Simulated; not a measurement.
C$_{2}$H$_{8}$AlFSi, SMILES `C[Si](C)(F)[AlH2]`. Charge 0, multiplicity 1.

Cartesian coordinates in Å:
```
C -1.7589 0.2164 0.2524
Si 0.0438 0.4037 -0.2065
C 0.4993 -0.8694 -1.4953
F 0.1970 1.8579 -0.9124
Al 1.5540 0.4246 1.7650
H -2.3897 0.2866 -0.6388
H -2.0756 0.9892 0.9564
H -1.9406 -0.7576 0.7166
H 0.4043 -1.8785 -1.0834
H 1.5295 -0.7462 -1.8368
H -0.1613 -0.7940 -2.3640
H 2.7588 -0.6084 1.9057
H 1.3395 1.4758 2.9412
```

Problem. What are the harmonic wavenumbers in cm⁻¹ at PBE0-D4/def2-TZVP (finite differences of forces, unscaled)? (Best estimate.)

Solution. The calculation gave: 26i, 113, 119, 148, 168, 202, 229, 245, 382, 417, 540, 655, 683, 731, 767, 776, 781, 857, 871, 1269, 1276, 1437, 1441, 1445, 1455, 1894, 1904, 3040, 3041, 3120, 3123, 3134, 3135.

Wall-clock time of a run on this molecule: PBE0-D4/def2-TZVP vibrational analysis, 2.8 min. It ran on 4 threads (processor not recorded). Development build of the program.
